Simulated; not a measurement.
Consider the isomerisation: `O=CO[SiH2]CO` → `O=C([SiH3])OCO`.

Gas-phase electronic energies from the program, PBE0-D4/def2-TZVP geometries. CBS: MP2 limit from def2 TZ/QZ plus the TZ coupled-cluster correction, frozen cores. Functionals use def2-TZVPP. Each species was taken in one conformer, which may not be the lowest.

```json
{"level": "PBE-D4", "ΔE (kcal/mol)": "24.3", "difference from CCSD(T)/CBS": "-4.1"}
{"level": "r2SCAN-D4", "ΔE (kcal/mol)": "26.2", "difference from CCSD(T)/CBS": "-2.2"}
{"level": "PBE0-D4", "ΔE (kcal/mol)": "26.3", "difference from CCSD(T)/CBS": "-2.1"}
{"level": "ωB97X-V", "ΔE (kcal/mol)": "26.8", "difference from CCSD(T)/CBS": "-1.6"}
{"level": "ωB97M-V", "ΔE (kcal/mol)": "27.9", "difference from CCSD(T)/CBS": "-0.5"}
{"level": "B2PLYP", "ΔE (kcal/mol)": "27.8", "difference from CCSD(T)/CBS": "-0.6"}
{"level": "PBE", "ΔE (kcal/mol)": "24.2", "difference from CCSD(T)/CBS": "-4.2"}
{"level": "r2SCAN", "ΔE (kcal/mol)": "26.2", "difference from CCSD(T)/CBS": "-2.2"}
{"level": "MP2/def2-TZVPP", "ΔE (kcal/mol)": "29.1", "difference from CCSD(T)/CBS": "0.7"}
{"level": "SCS-MP2/def2-TZVPP", "ΔE (kcal/mol)": "28.9", "difference from CCSD(T)/CBS": "0.5"}
{"level": "CCSD/def2-TZVPP", "ΔE (kcal/mol)": "28.5", "difference from CCSD(T)/CBS": "0.1"}
{"level": "HF/def2-QZVPP", "ΔE (kcal/mol)": "30.8", "difference from CCSD(T)/CBS": "2.4"}
{"level": "SCS-MP2/def2-QZVPP", "ΔE (kcal/mol)": "29.6", "difference from CCSD(T)/CBS": "1.2"}
{"level": "HF/CBS(def2)", "ΔE (kcal/mol)": "30.8", "difference from CCSD(T)/CBS": "2.4"}
{"level": "MP2/CBS(def2)", "ΔE (kcal/mol)": "30.2", "difference from CCSD(T)/CBS": "1.8"}
{"level": "CCSD/CBS(def2)", "ΔE (kcal/mol)": "29.5", "difference from CCSD(T)/CBS": "1.1"}
{"level": "CCSD(T)/CBS", "ΔE (kcal/mol)": "28.4", "difference from CCSD(T)/CBS": "0"}
```

Largest T1 diagnostic among the species: 0.015.

In def2-TZVPP, CCSD(T) changes the Hartree–Fock value by −3.1 kcal/mol (the triples alone add −1.1 kcal/mol) and MP2 changes it by −1.3 kcal/mol. From PBE to PBE0 (25 % exact exchange), in def2-TZVPP and without D4, ΔE moves by +2.0 kcal/mol.

CCSD(T)/CBS has its own doubt, a few kJ/mol and more with outer-core shells, so smaller differences from it don't rank the levels.

Wall-clock times of runs on species here (12 atoms): PBE-D4/def2-TZVPP single point (2 runs), 2.8 to 3.5 s each; r2SCAN-D4/def2-TZVPP single point (2 runs), 5 to 7 s each; B97M-V/def2-TZVPP single point, 13 s; wB97M-V/def2-TZVPP single point (2 runs), 13 to 17 s each; PBE0-D4/def2-TZVP relaxation (2 runs), 38 to 45 s each; CCSD(T)/def2-TZVPP single point (2 runs), 5.6 to 6.9 min each. They ran on 4 threads of Arm Neoverse V1 or Arm Neoverse V2 (where recorded). Some hosts were shared, so the times are rough. The program was a development build.
